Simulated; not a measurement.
Values are calculated unless marked as measured or tabulated.
Ionisation of neutral uranium, [Rn] 5f3 6d1 7s2, to U+, [Rn] 5f3 7s2, under several functionals. Scalar-relativistic Kohn-Sham, spin-polarised, spherical densities, finite nucleus; open shells are filled with parallel spins first (spin-orbit coupling, left out, can overturn this in heavy ions); a radial shooting solver on a logarithmic mesh with Libxc functionals.

functional,E(U) (hartree),Exc (hartree),IE (eV),-e(HOMO) (eV),<r> HOMO (bohr),IE error (eV)
Wu-Cohen GGA,-27959.8041,-470.0353,5.770,2.713,3.180,-0.424
OLYP,-27970.5151,-481.0554,5.490,2.470,3.161,-0.704
MS2 meta-GGA,-27960.9365,-469.9274,5.803,2.768,3.167,-0.391
XLYP,-27964.0324,-474.2209,5.526,2.464,3.222,-0.668
"LDA (Slater exchange, Perdew-Zunger correlation)",-27947.5708,-457.9164,5.862,2.780,3.188,-0.332
exchange-only r2SCAN,-27958.9850,-466.2636,4.914,2.069,3.206,-1.280
"LDA (Slater exchange, Perdew-Wang correlation)",-27947.5600,-457.9058,5.876,2.798,3.183,-0.318

NIST Atomic Spectra Database: 6.194 eV (measured). Closest: LDA (Slater exchange, Perdew-Wang correlation). The Delta-SCF values span 0.96 eV, the total energies 22.96 hartree. The highest occupied level is 6d. Open shells are spherical and high-spin; term and fine-structure splittings are not resolved. Spin-orbit splitting is averaged out at the scalar-relativistic level.

Cost: 14 timed runs behind this took 0.38 to 0.54 s of wall time each (median 0.46 s), on one thread (processor not recorded).
